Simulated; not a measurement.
`[SiH3][CH](S)[SbH2]` → `SC[SiH2][SbH2]`  (isomerisation)

Program: an electronic-structure code. Geometries: PBE0-D4/def2-TZVP. ΔE: electronic, gas phase. CCSD(T)/CBS is the MP2 limit (def2-TZVPP, def2-QZVPP) plus CCSD(T) − MP2 in def2-TZVPP, frozen cores. Functionals use def2-TZVPP. def2 core potentials past Kr. For Sb outer-core shells are correlated without core-valence functions, which leaves a few kJ/mol of doubt a bond. Each species was taken in one conformer, which may not be the lowest.

`[SiH3][CH](S)[SbH2]`:

Z-matrix (Å, degrees):
```
Si
C 1 1.881
H 1 1.487 2 108.6
H 1 1.486 2 110.8 3 -120.0
H 1 1.486 2 109.6 3 119.4
S 2 1.801 1 108.2 3 167.3
Sb 2 2.181 1 108.6 3 -66.1
H 2 1.095 1 108.5 3 47.5
H 6 1.344 2 98.9 1 158.8
H 7 1.713 2 92.5 1 -169.8
H 7 1.707 2 93.1 1 -78.3
```

`SC[SiH2][SbH2]`:

Cartesian coordinates in Å:
```
S 0.719 -2.511 0.578
C 0.810 -0.720 0.312
Si -0.790 -0.048 -0.412
Sb -0.771 2.509 -0.743
H -0.412 -2.516 1.302
H 1.094 -0.201 1.229
H 1.618 -0.571 -0.408
H -1.054 -0.698 -1.722
H -1.908 -0.384 0.514
H -0.085 2.720 0.809
H 0.779 2.419 -1.460
```

Question: Is it downhill or uphill in electronic energy at CCSD(T)/CBS, and by how much? (An estimate is asked.)

Answer: The calculation gave: Downhill: ΔE = -55.7 kJ/mol.

Question: What do these levels give: PBE-D4, r2SCAN-D4, ωB97X-V, ωB97M-V, HF/def2-TZVPP, MP2/def2-TZVPP, CCSD(T)/def2-TZVPP, HF/def2-QZVPP, MP2/def2-QZVPP, SCS-MP2/def2-QZVPP, HF/CBS(def2), MP2/CBS(def2)? (Estimate.)

Answer: the program gave: PBE-D4 -66.9, r2SCAN-D4 -65.9, ωB97X-V -60.6, ωB97M-V -59.9, HF/def2-TZVPP -67.7, MP2/def2-TZVPP -50.8, CCSD(T)/def2-TZVPP -54.9, HF/def2-QZVPP -66.5, MP2/def2-QZVPP -50.9, SCS-MP2/def2-QZVPP -50.6, HF/CBS(def2) -66.4, MP2/CBS(def2) -51.7 kJ/mol.

Largest T1 diagnostic among the species: 0.013.

In def2-TZVPP, CCSD(T) changes the Hartree–Fock value by +12.8 kJ/mol (the triples alone add +2.5 kJ/mol) and MP2 changes it by +16.8 kJ/mol. The D4 term adds +7.5 kJ/mol with B3LYP and +3.6 kJ/mol with PBE0; it sums over pairs of atoms, weighted by their polarisabilities, and B3LYP, whose exchange is more repulsive, gets the larger term.

B3LYP here is the variant with VWN-RPA as its local correlation; programs differ in this.

Wall-clock times of runs on species here (11 atoms): PBE-D4/def2-TZVPP single point (2 runs), 3.1 to 3.6 s each; r2SCAN-D4/def2-TZVPP single point (2 runs), 6.5 to 7.5 s each; B97M-V/def2-TZVPP single point, 16 s; wB97M-V/def2-TZVPP single point (2 runs), 15 to 18 s each; PBE0-D4/def2-TZVP relaxation (2 runs), 36 to 47 s each; CCSD(T)/def2-TZVPP single point (2 runs), 4.2 to 5 min each. They ran on 4 threads of Arm Neoverse V1. The hosts were shared, and the program was a development build.
